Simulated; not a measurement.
Values are calculated unless marked as measured or tabulated.
All-electron atom: the calcium ion Ca+ in [Ne] 3s2 3p4 4s1 5s2 (not the ground configuration). Level of theory: scalar-relativistic Kohn-Sham, LDA (Slater exchange, Perdew-Wang correlation), spin-unpolarised, spherical densities, point nucleus (a radial shooting solver on a logarithmic mesh with Libxc functionals).

Normalised radial functions P(r) = r R(r), r in bohr:

r,3p,5s
0.002516,0.0006,0.0100
0.003329,0.0011,0.0130
0.004439,0.0019,0.0169
0.005874,0.0032,0.0217
0.007772,0.0055,0.0275
0.01037,0.0094,0.0346
0.01372,0.0158,0.0425
0.01829,0.0266,0.0511
0.0242,0.0437,0.0590
0.03203,0.0706,0.0646
0.04271,0.1126,0.0652
0.05652,0.1719,0.0571
0.07478,0.2514,0.0370
0.09974,0.3505,0.0016
0.132,0.4479,-0.0442
0.1746,0.5133,-0.0901
0.2329,0.4950,-0.1161
0.3081,0.3409,-0.0966
0.411,0.0195,-0.0183
0.5438,-0.4012,0.0930
0.7195,-0.7947,0.1773
0.9596,-0.9960,0.1560
1.27,-0.9037,0.0023
1.68,-0.6064,-0.2012
2.241,-0.2834,-0.2864
2.965,-0.0895,-0.1211
3.923,-0.0168,0.2152
5.232,-0.0015,0.4754
6.923,-0.0001,0.4413
9.233,0.0000,0.2135
12.22,0.0000,0.0535
16.16,0.0000,0.0063

3p: eigenvalue -56.489 eV, 1 radial node at r = 0.417 bohr, <r> = 1.17 bohr, 90 % of the charge inside 1.79 bohr. 5s: eigenvalue -6.069 eV, 4 radial nodes at r = 0.101, 0.432, 1.27, 3.30 bohr, <r> = 6.03 bohr, 90 % of the charge inside 8.45 bohr.

Timing: the calculation behind this took 0.08 s of wall time on one thread (processor not recorded).
